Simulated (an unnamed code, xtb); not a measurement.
One start, two levels: H8OSi3 (intended: SMILES O[SiH2][SiH2][SiH3]), torsions set: O1-Si2-Si3-Si4 = 0 deg, H5-O1-Si2-Si3 = 120 deg, Si2-Si3-Si4-H10 = -60 deg.

```xyz
12

O     -1.5164     1.1473    -1.0168
Si    -1.6180     0.2108     0.4176
Si     0.3933    -0.6241     0.9094
Si     1.8572     0.0455    -0.6368
H     -2.1392     0.7062    -1.6479
H     -2.5695    -0.8931     0.2213
H     -2.0750     1.0600     1.5273
H      0.8160    -0.1375     2.2309
H      0.3261    -2.0928     0.9206
H      1.4260    -0.4398    -1.9561
H      3.1866    -0.4971    -0.3206
H      1.9128     1.5147    -0.6488
```
Charge 0, spin multiplicity 1.

With GFN2-xTB as run in xtb the first stationary point (very flat minimum (lowest mode 16 cm⁻¹; its symmetry is not resolved)) lies 47.8 kJ/mol below the start; the intended bonds are there; point group C1.

What does PBE0/def2-TZVP, restricted in the unnamed code give from the same start?

The same connectivity: the first stationary point (minimum) lies 33.90 kJ/mol below the start; the intended bonds are there; point group C1.
Bond lengths (Å): O1–Si2 1.655, O1–H5 0.958, Si2–Si3 2.340, Si2–H6 1.493, Si2–H7 1.493, Si3–Si4 2.341, Si3–H8 1.492, Si3–H9 1.490, Si4–H10 1.486, Si4–H11 1.488, Si4–H12 1.488; angles (°): Si2–O1–H5 117.7, O1–Si2–Si3 106.6, O1–Si2–H6 111.0, O1–Si2–H7 111.1, Si3–Si2–H6 111.4, Si3–Si2–H7 110.0, H6–Si2–H7 106.7, Si2–Si3–Si4 111.5, Si2–Si3–H8 107.9, Si2–Si3–H9 110.2, Si4–Si3–H8 109.5, Si4–Si3–H9 109.8, H8–Si3–H9 107.9, Si3–Si4–H10 110.3 (the first ones only).  Bonds are judged by distance (1.2 times the sum of covalent radii, 1.32 for bridging hydrogen, 1.5 where pieces are held stiffly; atoms across a flat four-ring of two O, N, S or halogen bridges, and doubly bridged s-block atoms, are not joined).
